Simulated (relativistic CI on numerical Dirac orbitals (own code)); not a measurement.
**Energy levels of Cf18+**

These numbers are calculated, not measured: Dirac-Coulomb-Breit CI, separate exchange-only KLI orbitals for each configuration, model QED, unscaled Slater integrals (own radial code, finite nucleus).

Configuration list (outside the closed core [Kr] 4d10 4f14 5s2): 5p6 5d10 6s2, 5p6 5d10 6s 5f, 5p6 5d10 6s 6p, 5p6 5d10 6s 6d, 5p6 5d9 6s2 5f, 5p6 5d10 6s 6f, 5p6 5d10 5f 6d, 5p6 5d10 6p 6d, 5p6 5d10 6s 6g, 5p6 5d10 5f 5g, 5p6 5d10 6s 7s, 5p6 5d10 6s 5g, 5p6 5d10 5g 6p, 5p6 5d9 6s2 5g, 5p6 5d9 6s2 6p, 5p6 5d10 6s 7p, 5p5 5d10 6s2 5f, 5p6 5d10 5f 6g, 5p6 5d10 6p 6g, 5p6 5d10 5f2, 5p6 5d9 5f3, 5p6 5d10 6p2, 5p6 5d9 5f 6p2, 5p6 5d10 5f 6p, 5p6 5d9 5f2 6p, 5p6 5d10 6d2, 5p6 5d9 5f 6d2, 5p6 5d10 5g2, 5p6 5d9 5f 5g2, 5p6 5d10 5f 6f, 5p6 5d9 5f2 6f. Double excitations out of closed p, d and f shells are left out; levels of such configurations are missing from the list, as are those of other unlisted configurations, and high levels can miss mixing partners. Some configurations lack a partner that the ground configuration has and come out too high, among them 5p6 5d9 6s2 5g, 5p6 5d9 6s2 6p, 5p5 5d10 6s2 5f.

```
No.   Configuration  Term  J   E (eV)    %  Landé g  jj configuration (%)
  1    5p6 5d10 6s2    1S  0    0.000   99                    closed (99)
  2  5p6 5d10 6s 5f   3F°  2   20.621   99    0.664         6s 5f5/2 (99)
  3  5p6 5d10 6s 5f   3F°  3   21.095   81    1.066         6s 5f5/2 (92)
  4  5p6 5d10 6s 5f   3F°  4   23.173   99    1.249         6s 5f7/2 (99)
  5  5p6 5d10 6s 5f   1F°  3   24.361   80    1.014         6s 5f7/2 (92)
  6  5p6 5d10 6s 6p   3P°  0   25.831  100                 6s 6p1/2 (100)
  7  5p6 5d10 6s 6p   3P°  1   27.786   75    1.373         6s 6p1/2 (98)
  8    5p6 5d10 5f2    3H  4   45.203   84    0.833          5f5/2^2 (98)
  9    5p6 5d10 5f2    3F  2   46.392   80    0.733          5f5/2^2 (89)
 10    5p6 5d10 5f2    3H  5   47.542  100    1.032     5f5/2 5f7/2 (100)
 11    5p6 5d10 5f2    1G  4   48.184   46    1.070      5f5/2 5f7/2 (97)
 12    5p6 5d10 5f2    3F  3   48.314   99    1.081      5f5/2 5f7/2 (99)
 13    5p6 5d10 5f2    3H  6   49.380   88    1.146          5f7/2^2 (55)
 14    5p6 5d10 5f2    3P  0   50.099   86                   5f5/2^2 (87)
 15    5p6 5d10 5f2    1D  2   50.483   46    1.126      5f5/2 5f7/2 (83)
 16    5p6 5d10 5f2    3F  4   50.931   60    1.143         5f7/2^2 (100)
 17    5p6 5d10 5f2    3P  1   51.500  100    1.500     5f5/2 5f7/2 (100)
 18    5p6 5d10 5f2    1I  6   52.127   88    1.018      5f5/2 5f7/2 (55)
 19  5p6 5d10 5f 6p    3G  3   52.688   71    0.829      5f5/2 6p1/2 (99)
 20    5p6 5d10 5f2    3P  2   53.188   56    1.249          5f7/2^2 (76)
 21  5p6 5d10 6s 6p   3P°  2   54.362   99    1.500         6s 6p3/2 (99)
 22  5p6 5d10 5f 6p    3F  2   54.491   41    0.920      5f5/2 6p1/2 (80)
 23  5p6 5d10 5f 6p    3D  3   56.056   49    1.188      5f7/2 6p1/2 (99)
 24  5p6 5d10 5f 6p    3G  4   56.429   42    1.088      5f7/2 6p1/2 (97)
 25    5p6 5d10 5f2    1S  0   57.518   77                   5f7/2^2 (83)
 26  5p6 5d10 6s 6p   1P°  1   58.244   73    1.125         6s 6p3/2 (97)
 27    5p6 5d10 6p2    3P  0   63.778   66                   6p1/2^2 (89)
 28  5p6 5d10 5f 6p    3F  3   80.055   42    0.975      5f5/2 6p3/2 (99)
 29  5p6 5d10 5f 6p    3F  2   81.203   47    0.909      5f5/2 6p3/2 (99)
 30  5p6 5d10 5f 6p    3G  4   81.349   56    1.093      5f5/2 6p3/2 (84)
 31  5p6 5d10 5f 6p    3D  1   82.370  100    0.497     5f5/2 6p3/2 (100)
 32  5p6 5d10 5f 6p    3D  3   83.420   48    1.171      5f7/2 6p3/2 (99)
 33  5p6 5d10 5f 6p    3G  5   83.463  100    1.199     5f7/2 6p3/2 (100)
 34  5p6 5d10 5f 6p    1G  4   83.570   53    1.114      5f7/2 6p3/2 (84)
 35  5p6 5d10 5f 6p    1D  2   85.356   53    1.062      5f7/2 6p3/2 (94)
 36    5p6 5d10 6p2    3P  1   88.863  100    1.500     6p1/2 6p3/2 (100)
 37    5p6 5d10 6p2    1D  2   89.520   57    1.152      6p1/2 6p3/2 (88)
 38  5p6 5d10 6s 6d    3D  1  104.113  100    0.498        6s 6d3/2 (100)
 39  5p6 5d10 6s 6d    3D  2  104.991   82    1.149         6s 6d3/2 (90)
 40  5p6 5d10 6s 6d    3D  3  108.941  100    1.333        6s 6d5/2 (100)
 41  5p6 5d10 6s 6d    1D  2  110.498   60    1.130         6s 6d5/2 (76)
 42    5p6 5d10 6p2    3P  2  119.641   44    1.225          6p3/2^2 (80)
 43    5p6 5d10 6p2    1S  0  121.185   71                   6p3/2^2 (99)
 44  5p6 5d10 5f 6d   3F°  2  124.938   63    0.802      5f5/2 6d3/2 (97)
 45  5p6 5d10 5f 6d   3H°  4  124.973   71    0.863      5f5/2 6d3/2 (96)
 46  5p6 5d10 5f 6d   3G°  3  125.060   75    0.816      5f5/2 6d3/2 (97)
 47  5p6 5d10 5f 6d   3D°  1  126.739   57    0.767      5f5/2 6d3/2 (91)
 48  5p6 5d10 5f 6d   3G°  4  127.157   38    1.046      5f7/2 6d3/2 (96)
 49  5p6 5d10 5f 6d   3F°  3  127.761   61    1.135      5f7/2 6d3/2 (92)
 50  5p6 5d10 5f 6d   3H°  5  128.360   74    1.049      5f7/2 6d3/2 (88)
 51  5p6 5d10 5f 6d   3D°  2  128.993   43    1.252      5f7/2 6d3/2 (94)
 52  5p6 5d10 5f 6d   3G°  4  129.378   58    1.010      5f5/2 6d5/2 (96)
 53  5p6 5d10 5f 6d   3F°  3  129.778   31    1.051      5f5/2 6d5/2 (92)
 54  5p6 5d10 5f 6d   3D°  2  130.095   40    0.995      5f5/2 6d5/2 (91)
 55  5p6 5d9 6s2 5f   3P°  0  130.166   87             5d5/2^5 5f5/2 (87)
 56  5p6 5d10 5f 6d   3G°  5  130.781   44    1.098      5f5/2 6d5/2 (74)
 57  5p6 5d10 5f 6d   3P°  1  131.042   39    1.222      5f5/2 6d5/2 (60)
 58  5p6 5d10 5f 6d   3F°  4  131.777   70    1.176      5f7/2 6d5/2 (97)
 59  5p6 5d10 5f 6d   3P°  0  132.338   87               5f5/2 6d5/2 (87)
 60  5p6 5d9 6s2 5f   3P°  1  132.417   51    1.234    5d5/2^5 5f5/2 (52)
 61  5p6 5d10 5f 6d   3H°  6  132.540   95    1.166      5f7/2 6d5/2 (95)
 62  5p6 5d10 6p 6d   3F°  2  132.648   73    0.764      6p1/2 6d3/2 (96)
 63  5p6 5d10 5f 6d   3D°  3  133.077   49    1.161      5f7/2 6d5/2 (97)
 64  5p6 5d10 5f 6d   1H°  5  133.084   54    1.083      5f7/2 6d5/2 (78)
 65  5p6 5d10 5f 6d   3P°  2  133.257   45    1.275      5f7/2 6d5/2 (79)
 66  5p6 5d9 6s2 5f   3D°  2  134.700   41    1.249    5d5/2^5 5f5/2 (66)
 67  5p6 5d10 5f 6d   1P°  1  134.738   39    1.035      5f7/2 6d5/2 (72)
 68  5p6 5d9 6s2 5f   3H°  5  134.886   56    1.024    5d5/2^5 5f5/2 (94)
 69  5p6 5d9 6s2 5f   3H°  6  136.337   95    1.165    5d5/2^5 5f7/2 (95)
 70  5p6 5d9 6s2 5f   3F°  3  136.433   55    1.113    5d5/2^5 5f5/2 (85)
```

Energies count from the lowest computed level; ° marks odd parity. Filled j subshells are mostly left out of the jj labels.

The mean weight of the leading LS term, summed over parents, in these 70 levels is 68 %, and that of the leading jj configuration (from the same eigenvectors) 90 %, so jj coupling describes them better and the LS labels are nominal.

At this charge transitions that keep the count of f electrons are usually good to a few per cent. Terms inside the open d or f shell come out 10 to 20 % too wide with unscaled integrals. Levels that differ in their count of f electrons can be misplaced by several ten thousand cm⁻¹, since the correlation energy of f electrons is missing or only estimated; rates across such gaps can be off by orders of magnitude.

LS names give the leading component of a level, which can be under half, so a name can repeat, a term be missing and a line seem to break the LS rules.

Run time: the run behind this took 16 s of wall time on one thread of Intel Xeon Platinum 8259CL (Skylake/Cascade Lake). The host was shared with other jobs, which can slow a run.
